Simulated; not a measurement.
Results of a calculation; reference values are marked as such.
Bi, 83 electrons, occupied as [Hg] 6p3. Level of theory: Dirac Kohn-Sham, PBE, spin-unpolarised, spherical densities, finite nucleus; open shells fill j = l - 1/2 first; Fermi nuclear charge, rms radius 5.5211 fm (a radial shooting solver on a logarithmic mesh with Libxc functionals).

Unscreened Slater integrals over Kohn-Sham orbitals (cm^-1). Large and small components are both included.

integral          value
F0(6p3/2,6p3/2)   61050
F2(6p3/2,6p3/2)   31963
F0(6p3/2,6p1/2)   65530
G2(6p3/2,6p1/2)   33153
F0(6p3/2,6s1/2)   71169
G1(6p3/2,6s1/2)   38782
F0(6p3/2,5d5/2)   77739
F2(6p3/2,5d5/2)   21187
G1(6p3/2,5d5/2)  7538.1
G3(6p3/2,5d5/2)  6340.9
F0(6p1/2,6p1/2)   71347
F0(6p1/2,6s1/2)   79085
G1(6p1/2,6s1/2)   50888
F0(6p1/2,5d5/2)   89072
G3(6p1/2,5d5/2)   10594
F0(6s1/2,6s1/2)   90417
F0(6s1/2,5d5/2)  107810
G2(6s1/2,5d5/2)   22648
F0(5d5/2,5d5/2)  157840
F2(5d5/2,5d5/2)   82343
F4(5d5/2,5d5/2)   54976

Timing: the run behind this needed 0.17 s of wall time on one thread (processor not recorded).
